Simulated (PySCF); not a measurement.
## Finite-field polarisability of Ga⁺ (gallium, charge +1)

[Ar] 3d10 4s2, closed-shell 1S. Calculation: PySCF 2.14, in aug-cc-pVDZ-DK; the spin-free X2C one-electron Hamiltonian (Gaussian nucleus). Frozen: [Ar] 3d10. Energy changes in a uniform field (μhartree):

```
axis  F (au)        HF       MP2      CCSD   CCSD(T)
   x  0.0031  -100.239   -96.123   -93.443   -93.443
   x  0.0062  -401.065  -384.598  -373.870  -373.870
```

Derive α along x at CCSD(T) from the two fields.

With ΔE = −αF²/2 − γF⁴/24, α = −(16 ΔE(F) − ΔE(2F))/(6F²) = 19.45 bohr³.

And the mean polarisability at each level?

HF 20.86, MP2 20.00, CCSD 19.45, CCSD(T) 19.45 bohr³.

A double-zeta set is small for polarisabilities.
